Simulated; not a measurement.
Reactions of CH7AlSi, SMILES `[CH3][AlH][SiH3]`.

Calculated with an electronic-structure code (gas phase, PBE0-D4/def2-TZVP geometries, no zero-point term in ΔE). CCSD(T)/CBS adds triple-zeta CCSD(T) − MP2 to the extrapolated MP2 energy (def2 sets, frozen cores). This one scheme is used for every species. Functionals use def2-TZVPP. def2 core potentials past Kr. For Br, Sn outer-core shells are correlated without core-valence functions, which leaves a few kJ/mol of doubt a bond. Scalar relativity is left out up to krypton. One conformer a species, not always the lowest. Close contacts that the SMILES don't draw, and that count in the energies: H···Al 1.82 Å in `[AlH2][SiH2][O][AlH][SiH3]`; H···Al 2.01 Å in `[AlH2][S][AlH][SiH3]`.

```json
{"reaction": "`[CH3][AlH][SiH3]` + `CC(C)S` → `CC(C)S[SiH3]` + `[CH3][AlH2]`", "CCSD(T)/CBS(def2) (kJ/mol)": "-49"}
{"reaction": "`[CH3][AlH][SiH3]` + `O[SiH2][AlH2]` → `[AlH2][SiH2][O][AlH][SiH3]` + CH₄", "CCSD(T)/CBS(def2) (kJ/mol)": "-224"}
{"reaction": "`[CH3][AlH][SiH3]` + `OB(Cl)Cl` → `[SiH3]OB(Cl)Cl` + `[CH3][AlH2]`", "CCSD(T)/CBS(def2) (kJ/mol)": "-82"}
{"reaction": "`[CH3][AlH][SiH3]` + CH₃SH → `[CH3][AlH][S]C` + SiH₄", "CCSD(T)/CBS(def2) (kJ/mol)": "?"}
{"reaction": "`[CH3][AlH][SiH3]` + `[AlH2][SH]` → `[AlH2][S][AlH][SiH3]` + CH₄", "CCSD(T)/CBS(def2) (kJ/mol)": "-141"}
{"reaction": "`[CH3][AlH][SiH3]` + HBr → `[CH3][AlH][Br]` + SiH₄", "CCSD(T)/CBS(def2) (kJ/mol)": "-173"}
{"reaction": "`[CH3][AlH][SiH3]` → `[CH3][AlH2]` + `[SiH2]`", "CCSD(T)/CBS(def2) (kJ/mol)": "?"}
{"reaction": "`[CH3][AlH][SiH3]` + `[SiH3][SnH3]` → `[CH3][AlH][SnH2][SiH3]` + SiH₄", "CCSD(T)/CBS(def2) (kJ/mol)": "?"}
{"reaction": "`[CH3][AlH][SiH3]` + H₂O → `[OH][AlH][SiH3]` + CH₄", "CCSD(T)/CBS(def2) (kJ/mol)": "-147"}
{"reaction": "`[CH3][AlH][SiH3]` + `C=C(O)Br` → `C=[C](Br)[AlH][CH3]` + silanol", "CCSD(T)/CBS(def2) (kJ/mol)": "-171"}
```

(1) Fill in the missing values. (Estimate.)

Largest T1 diagnostic: 0.015, for `[AlH2][SiH2][O][AlH][SiH3]`.

Results:

(1) The program gave: `[CH3][AlH][SiH3]` + CH₃SH → `[CH3][AlH][S]C` + SiH₄: -113.9 kJ/mol; `[CH3][AlH][SiH3]` → `[CH3][AlH2]` + `[SiH2]`: +242.7 kJ/mol; `[CH3][AlH][SiH3]` + `[SiH3][SnH3]` → `[CH3][AlH][SnH2][SiH3]` + SiH₄: -50.5 kJ/mol.

Wall times of runs on species here (2 to 15 atoms): PBE0-D4/def2-TZVPP single point (24 runs), 0.2 to 8.5 s each on 2 to 4 threads, plus one NVIDIA H100 GPU for one of the runs; PBE0-D4/def2-TZVP relaxation (24 runs), 0.8 s to 2.3 min each on 2 to 4 threads, plus one NVIDIA H100 GPU for one of the runs; CCSD(T)/def2-TZVPP single point (24 runs), 0.3 s to 15 min each on 2 to 4 threads, plus one NVIDIA H100 GPU for 3 of the runs; PBE0-D4/def2-TZVP vibrational analysis (21 runs), 0.8 s to 5 min each on 2 to 4 threads. They ran on various AMD EPYC, Arm Neoverse and Intel Xeon processors (where recorded). Some hosts and some GPUs were shared, so the times are rough. The program was a development build.
